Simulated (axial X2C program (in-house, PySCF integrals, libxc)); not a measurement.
## Which molecule has these constants?

Calculated with an axial X2C code built on PySCF integrals, spin-free (one-electron X2C) or two-component (2c: spin–orbit coupling with atomic mean-field Coulomb and Gaunt terms, which also bring small scalar terms), in Dyall basis sets with cores contracted in-house; open shells are unrestricted.

A two-component PBE0 calculation in a Dyall 3-zeta basis gave Re = 2.834 Å, ωe = 180.0 cm⁻¹, De = 0.58 eV, dipole magnitude 2.16 D, Ω = 3/2.

Question: Which molecule is it?
A. MgAt
B. CsMg
C. MgW
D. MgBi
E. MgPt

Answer: D. The others have MgAt 2.709 Å and 261.1 cm⁻¹ (Ω = 1/2); CsMg 4.306 Å and 62.3 cm⁻¹ (Ω = 1/2); MgPt 2.457 Å and 300.3 cm⁻¹ (Ω = 3); MgW 2.810 Å and 201.6 cm⁻¹ (Ω = 3).

Each entry is the lowest single determinant of a limited PBE0 search at one distance. De goes to single-determinant-based atoms at the same level (for ions the charge split of lowest energy) and is withheld (n/a) where an atom does not fit its ground term or J level. Main or longest-lived isotopes. One determinant is a doubtful description, or other states lie close, for MgBi, MgPt, MgW; these need not be ground states, and all values refer to the states named. Some open-shell Ω = 0 determinants are out of reach, so the Ω given for MgW need not be the lowest component. With several unpaired electrons the Ω given is that of one determinant, not necessarily of the lowest component. The functionals have no current term, which raises determinants with orbital currents.

Time and hardware: 5 timed runs behind this (inputs of 2 atoms) took 8.4 to 22 s of wall time each (median 15 s), on one thread of various AMD EPYC, Arm Neoverse and Intel Xeon processors (where recorded). Some hosts were shared with other jobs, which can slow a run.
